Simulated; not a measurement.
Th, configuration [Rn] 6d2 7s2 (the NIST ground configuration). All-electron calculation, scalar-relativistic Kohn-Sham, r2SCAN, spin-polarised, spherical densities, finite nucleus; open shells are filled with parallel spins first (spin-orbit coupling, left out, can overturn this in heavy ions); meta-GGA in the generalised Kohn-Sham scheme; Fermi nuclear charge, rms radius 5.7848 fm. Program: a radial shooting solver on a logarithmic mesh with Libxc functionals.

Local quantities along the radius. ELF = 1/(1 + alpha^2) is the electron localisation function; alpha = (tau - tau_W)/tau_unif compares the Pauli kinetic energy density with that of the uniform gas (summed over spins); r v_xc is r times the local exchange-correlation potential of spin up (hartree bohr, multiplicative part alone). tau is taken from the large components.

r (bohr),ELF,alpha,r v_xc
0.001729,0.999,0.02839,-0.2413
0.002381,0.999,0.03613,-0.2926
0.003279,0.998,0.04963,-0.3541
0.004516,0.994,0.07531,-0.4249
0.006219,0.983,0.1295,-0.5041
0.008564,0.938,0.2577,-0.5915
0.01189,0.743,0.5877,-0.6344
0.01637,0.415,1.188,-0.5650
0.02255,0.357,1.342,-0.6975
0.03105,0.604,0.8098,-0.9081
0.04276,0.744,0.5868,-1.064
0.05888,0.549,0.9056,-1.059
0.08109,0.356,1.346,-0.9942
0.1126,0.647,0.7383,-1.452
0.155,0.619,0.7851,-1.455
0.2135,0.301,1.524,-1.145
0.294,0.669,0.7038,-1.787
0.4049,0.611,0.7986,-1.672
0.5575,0.320,1.459,-1.398
0.774,0.656,0.7241,-1.564
1.066,0.434,1.143,-1.286
1.468,0.451,1.103,-1.264
2.021,0.607,0.8054,-1.241
2.784,0.321,1.455,-1.087
3.834,0.412,1.195,-0.9543
5.322,0.520,0.9612,-0.6887
7.329,0.232,1.818,-0.09370
10.09,0.013,8.770,-0.1885

On this mesh the ELF has minima near r = 0.019, 0.081, 0.21, 0.56, 1.3, 3.3 bohr, which separate the shells, and maxima near 0.043 (0.74), 0.13 (0.71), 0.34 (0.72), 0.77 (0.66), 2.0 (0.61), 5.3 (0.52).

Run time: the calculation behind this needed 0.37 s (wall time) on one thread (processor not recorded).
